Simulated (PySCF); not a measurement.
From one molecule to another.

First species: C4H8O3Si.
InChI=1S/C4H8O3Si/c5-1-4-7-2-3(6)8-4/h4-5H,1-2,8H2/t4-/m0/s1

Second species: C₇H₁₂.
Numbering: `[CH2:1]1[CH2:2][C@H:3]2[CH2:4][C@@H:5]([CH2:6]1)[CH2:7]2` (hydrogens: H8, H9 on C1; H10, H11 on C2; H12 on C3; H13, H14 on C4; H15 on C5; H16, H17 on C6; H18, H19 on C7)

Levels: CAM-B3LYP/def2-SVPD for HOMO energy, LUMO energy, HOMO–LUMO gap and static isotropic polarisability; TDDFT CAM-B3LYP/def2-SVPD for lowest singlet excitation; TDA CAM-B3LYP/def2-SVPD for lowest triplet excitation (Tamm–Dancoff). Geometries: GFN2-xTB. All species are isolated and taken at one optimised geometry, non-relativistic unless stated. Electronic properties by PySCF.

| property | column X | column Y |
| --- | --- | --- |
| HOMO energy | -9.23 eV | -8.23 eV |
| LUMO energy | 1.37 eV | -0.53 eV |
| HOMO–LUMO gap | 10.60 eV | 7.70 eV |
| lowest singlet excitation | 7.78 eV | 3.20 eV |
| lowest triplet excitation (Tamm–Dancoff) | 7.61 eV | 2.61 eV |
| static isotropic polarisability | 74.9 au | 83.3 au |

Problem. Which column belongs to which species?

Solution. Column X is the second species and column Y the first. The first has 16 atoms and 70 electrons, the second 19 and 54.

Problem. How does each property change from the first species to the second?

Solution. HOMO energy -1.00 eV; LUMO energy +1.90 eV; HOMO–LUMO gap +2.90 eV; lowest singlet excitation +4.58 eV; lowest triplet excitation (Tamm–Dancoff) +5.00 eV; static isotropic polarisability -8.4 au.

On the first: S1 lies 4.50 eV below the HOMO–LUMO gap; its leading configuration is HOMO→LUMO, weight 0.92. The 8 singlets span 3.20 to 7.39 eV, and their oscillator strengths add up to 0.20.

On the second: The principal polarisabilities are 71.5, 75.7 and 77.6 au; their mean is the isotropic value. The 8 singlets span 7.78 to 8.67 eV, and their oscillator strengths add up to 0.10.

One conformer stands for the species.

Cost: of two timed runs behind this (TDDFT CAM-B3LYP/def2-SVPD; inputs of 16 to 19 atoms), the shorter took 62 s of wall time and the longer 76 s, on one thread of Arm Neoverse V2 (where recorded). Some hosts were shared with other jobs, which can slow a run.
